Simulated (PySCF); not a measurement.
## Correlation energy of Sc²⁺ (scandium, charge +2)

[Ar] 3d1, 2D determinant. All numbers are calculated (PySCF 2.14, scalar relativity by spin-free X2C-1e, in ANO-RCC-VTZP (6s5p3d2f1g, 59 functions)). Frozen: [Ne]; 9 electrons correlated.

| level | correlation energy (mhartree) |
| --- | --- |
| CCSD | -284.35 |
| (T) | -6.22 |
| CCSD(T) | -290.57 |

Diagnostics: T1 = 0.0029, D1 = 0.0067, largest double amplitude 0.030.

Cost of the coupled-cluster step: about 2.2 core-seconds, for 9 correlated electrons.
